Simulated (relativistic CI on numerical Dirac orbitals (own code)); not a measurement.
Energy levels of Rn9+

Computed by Dirac-Coulomb-Breit CI, separate exchange-only KLI orbitals for each configuration, model QED (radiative potential, 1s self-energy scaled to tabulated hydrogen-like ionisation energies), unscaled Slater integrals (own radial code, finite nucleus).

Configuration list (outside the closed core [Kr] 4d10 4f14): 5s²5p⁶5d⁹, 5s²5p⁶5d⁸6s, 5s²5p⁶5d⁸5f, 5s²5p⁵5d¹⁰, 5s²5p⁶5d⁸6p, 5s²5p⁶5d⁸5g, 5s²5p⁶5d⁷6s6p, 5s²5p⁶5d⁷5f6s, 5s²5p⁶5d⁸6d, 5s5p⁶5d¹⁰, 5s²5p⁵5d⁹5f, 5s²5p⁶5d⁸7s, 5s²5p⁶5d⁸7p, 5s²5p⁶5d⁸6f, 5s²5p⁶5d⁷6s², 5s²5p⁶5d⁶5f6s², 5s²5p⁶5d⁶6s²6p, 5s²5p⁶5d⁶5g6s², 5s²5p⁶5d⁶6s²6d. Double excitations out of closed p, d and f shells are left out; levels of such configurations are missing from the list, as are those of other unlisted configurations, and high levels can miss mixing partners.

The lowest level is 5s²5p⁶5d⁹ ²D5/2, with 100 % of that term; Hund's rules for 5s²5p⁶5d⁹ give ²D with J = 5/2, in agreement.

| No. | Configuration | Term | J | E (cm⁻¹) | % | Next component (%) | jj configuration (%) |
| --- | --- | --- | --- | --- | --- | --- | --- |
| 1 | 5s²5p⁶5d⁹ | ²D | 5/2 | 0 | 100 |  | 5d5/2^5 (100) |
| 2 | 5s²5p⁶5d⁹ | ²D | 3/2 | 38150 | 100 |  | 5d3/2^3 5d5/2^6 (100) |
| 3 | 5d⁸(3F)6s | ⁴F | 9/2 | 315393 | 94 | 6 ²G | 5d5/2^4 6s (96) |
| 4 | 5d⁸(3F)6s | ²F | 7/2 | 325349 | 48 | 44 ⁴F | 5d5/2^4 6s (92) |
| 5 | 5d⁸(1D)6s | ²D | 5/2 | 331740 | 44 | 44 ⁴P | 5d5/2^4 6s (98) |
| 6 | 5d⁸(1D)6s | ²D | 3/2 | 335187 | 52 | 20 ⁴F | 5d5/2^4 6s (93) |
| 7 | 5d⁸(3F)6s | ⁴F | 5/2 | 355046 | 75 | 16 ²F | 5d3/2^3 5d5/2^5 6s (96) |
| 8 | 5d⁸(3F)6s | ⁴F | 7/2 | 355442 | 56 | 42 ²F | 5d3/2^3 5d5/2^5 6s (94) |
| 9 | 5d⁸(3P)6s | ⁴P | 1/2 | 356295 | 66 | 27 ²S | 5d5/2^4 6s (84) |
| 10 | 5d⁸(3P)6s | ⁴P | 3/2 | 366867 | 62 | 28 ⁴F | 5d3/2^3 5d5/2^5 6s (92) |
| 11 | 5d⁸(3F)6s | ²F | 5/2 | 368954 | 42 | 40 ⁴P | 5d3/2^3 5d5/2^5 6s (99) |
| 12 | 5d⁸(3P)6s | ²P | 3/2 | 375660 | 52 | 28 ⁴P | 5d3/2^3 5d5/2^5 6s (87) |
| 13 | 5d⁸(1G)6s | ²G | 9/2 | 378507 | 94 | 6 ⁴F | 5d3/2^3 5d5/2^5 6s (96) |
| 14 | 5d⁸(1G)6s | ²G | 7/2 | 379950 | 89 | 10 ²F | 5d3/2^3 5d5/2^5 6s (98) |
| 15 | 5d⁸(3P)6s | ²P | 1/2 | 381686 | 79 | 17 ⁴P | 5d3/2^3 5d5/2^5 6s (93) |
| 16 | 5d⁸(1D)6s | ²D | 3/2 | 401384 | 45 | 33 ⁴F | 5d3/2^2 5d5/2^6 6s (86) |
| 17 | 5d⁸(3F)6s | ²F | 5/2 | 403696 | 39 | 38 ²D | 5d3/2^2 5d5/2^6 6s (96) |
| 18 | 5d⁸(1S)6s | ²S | 1/2 | 441162 | 69 | 17 ⁴P | 5d3/2^2 5d5/2^6 6s (91) |
| 19 | 5d⁸(3F)6p | ⁴D° | 7/2 | 446203 | 55 | 20 ⁴F° | 5d5/2^4 6p1/2 (95) |
| 20 | 5d⁸(3F)6p | ²G° | 9/2 | 449372 | 41 | 31 ⁴G° | 5d5/2^4 6p1/2 (95) |
| 21 | 5d⁸(1D)6p | ²D° | 3/2 | 459517 | 33 | 28 ²P° | 5d5/2^4 6p1/2 (97) |
| 22 | 5d⁸(1D)6p | ²F° | 5/2 | 460695 | 38 | 25 ²D° | 5d5/2^4 6p1/2 (96) |
| 23 | 5d⁸(1S)6p | ²P° | 1/2 | 482448 | 48 | 35 ⁴D° | 5d5/2^4 6p1/2 (85) |
| 24 | 5d⁸(3F)6p | ⁴G° | 7/2 | 482902 | 59 | 18 ²G° | 5d3/2^3 5d5/2^5 6p1/2 (97) |
| 25 | 5d⁸(3F)6p | ⁴D° | 5/2 | 483575 | 36 | 36 ⁴F° | 5d3/2^3 5d5/2^5 6p1/2 (95) |
| 26 | 5d⁸(3P)6p | ⁴D° | 3/2 | 493659 | 37 | 22 ⁴P° | 5d3/2^3 5d5/2^5 6p1/2 (93) |
| 27 | 5d⁸(3F)6p | ⁴G° | 5/2 | 497442 | 24 | 21 ²D° | 5d3/2^3 5d5/2^5 6p1/2 (90) |
| 28 | 5d⁸(3P)6p | ⁴P° | 1/2 | 497529 | 60 | 28 ⁴D° | 5d3/2^3 5d5/2^5 6p1/2 (95) |
| 29 | 5d⁸(1G)6p | ²H° | 9/2 | 505041 | 76 | 15 ²G° | 5d3/2^3 5d5/2^5 6p1/2 (92) |
| 30 | 5d⁸(3P)6p | ⁴D° | 3/2 | 505483 | 37 | 22 ²P° | 5d3/2^3 5d5/2^5 6p1/2 (90) |

Energies count from the lowest computed level; ° marks odd parity. Percentages are summed over parent terms; the parents shown are those of the largest component, closed shells are left out there. Filled j subshells are mostly left out of the jj labels.

The mean weight of the leading LS term, summed over parents, in these 30 levels is 58 %, and that of the leading jj configuration (from the same eigenvectors) 94 %, so jj coupling describes them better and the LS labels are nominal.

At this charge transitions that keep the count of f electrons are usually good to a few per cent. Terms inside the open d or f shell come out 10 to 20 % too wide with unscaled integrals. Levels and lines within the n = 5 or 6 shells can be off by up to 10 % or somewhat more, and those that change n by about 2 %, since core polarisation is missing. Levels that differ in their count of f electrons can be misplaced by several ten thousand cm⁻¹, since the correlation energy of f electrons is missing or only estimated; rates across such gaps can be off by orders of magnitude.

LS names give the leading component of a level, which can be under half, so a name can repeat, a term be missing and a line seem to break the LS rules.

The calculation behind this took 3.9 s of wall time on one thread of Arm Neoverse N1. The host was shared with other jobs.
